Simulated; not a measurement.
Isomers of C₂H₅NSi, relaxed with PBE0-D4/def2-TZVP; electronic energies, one conformer each and not always the lowest. Functionals use def2-TZVPP; CBS adds triple-zeta CCSD(T) − MP2 to the MP2 limit of def2-TZVPP and def2-QZVPP.

Question: Order them by energy at frozen-core CCSD(T)/CBS, lowest first. (An estimate is asked.)
A. `[SiH3]C1C=N1`
B. `N#CC[SiH3]`
C. `C[SiH2]C#N`
D. `C#C[SiH2]N`
E. `C1=N[SiH2]C1`
F. `NC#C[SiH3]`
G. `N=C=C[SiH3]`
H. `N=C1C[SiH2]1`

Answer: C (0.0 kJ/mol), B (59.3 kJ/mol), D (76.7 kJ/mol), E (97.0 kJ/mol), G (146.7 kJ/mol), F (181.8 kJ/mol), H (237.3 kJ/mol), A (261.0 kJ/mol).

Question: How do B3LYP-D4, MP2/CBS(def2), HF/CBS(def2), r2SCAN-D4 place them (kJ/mol, against `C[SiH2]C#N`)? (Estimate.)

Answer: the program gave:
```csv
isomer,B3LYP-D4,MP2/CBS(def2),HF/CBS(def2),r2SCAN-D4
`N#CC[SiH3]`,54.0,60.3,55.8,55.0
`N=C=C[SiH3]`,121.3,153.3,151.7,114.8
`NC#C[SiH3]`,168.7,181.3,184.4,167.8
`N=C1C[SiH2]1`,226.3,246.5,276.8,212.7
`C1=N[SiH2]C1`,98.3,100.4,115.0,86.1
`C#C[SiH2]N`,80.7,73.6,84.9,82.1
`[SiH3]C1C=N1`,257.8,265.7,288.4,248.6
```

B3LYP here is the variant with VWN-RPA as its local correlation; programs differ in this.

Wall-clock times of runs on species here (9 atoms): PBE0-D4/def2-TZVPP single point (8 runs), 2.2 to 3.7 s each; PBE0-D4/def2-TZVP vibrational analysis (8 runs), 89 s to 2.8 min each. They ran on 2 threads of various AMD EPYC, Arm Neoverse and Intel Xeon processors. The hosts were shared, so the times are rough. The program was a development build.
